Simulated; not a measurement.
Reaction (ligand exchange at the Si–N bond): `NC[SiH2]N` + CH₃OH → `CO[SiH2]CN` + NH₃

Gas-phase electronic energies from the program, PBE0-D4/def2-TZVP geometries. CBS: MP2 limit from def2 TZ/QZ plus the TZ coupled-cluster correction, frozen cores. This one scheme is used for every species. DFT in def2-TZVPP. B3LYP here is the variant with VWN-RPA as its local correlation; programs differ in this. Each species was taken in one conformer, which may not be the lowest.

```csv
level,ΔE (kcal/mol),difference from CCSD(T)/CBS
PBE-D4,-10.0,0.9
r2SCAN-D4,-10.8,0.1
PBE0-D4,-10.0,0.9
B3LYP-D4,-11.4,-0.5
ωB97X-V,-10.8,0.1
ωB97M-V,-10.7,0.2
B2PLYP,-11.0,-0.1
PBE,-9.5,1.4
r2SCAN,-10.6,0.3
PBE0,-9.5,1.4
B3LYP,-10.6,0.3
HF/def2-TZVPP,-11.3,-0.4
MP2/def2-TZVPP,-11.1,-0.2
SCS-MP2/def2-TZVPP,-11.3,-0.4
CCSD/def2-TZVPP,-11.0,-0.1
CCSD(T)/def2-TZVPP,-11.1,-0.2
HF/def2-QZVPP,-11.4,-0.5
MP2/def2-QZVPP,-11.1,-0.2
SCS-MP2/def2-QZVPP,-11.2,-0.3
HF/CBS(def2),-11.4,-0.5
MP2/CBS(def2),-11.0,-0.1
CCSD/CBS(def2),-10.8,0.1
CCSD(T)/CBS,-10.9,0
```

Largest T1 diagnostic among the species: 0.010.

The D4 term adds −0.8 kcal/mol with B3LYP and −0.5 kcal/mol with PBE0; it sums over pairs of atoms, weighted by their polarisabilities, and B3LYP, whose exchange is more repulsive, gets the larger term.

CCSD(T)/CBS has its own doubt, a few kJ/mol and more with outer-core shells, so smaller differences from it don't rank the levels.

Wall times of runs on species here (4 to 14 atoms): PBE0-D4/def2-TZVPP single point (4 runs), 0.46 to 4.4 s each on 2 to 4 threads; CCSD(T)/def2-QZVPP single point (2 runs), 10 to 87 s each on 2 threads. They ran on various AMD EPYC and Arm Neoverse processors (where recorded). Some hosts were shared with other jobs. The program was a development build.
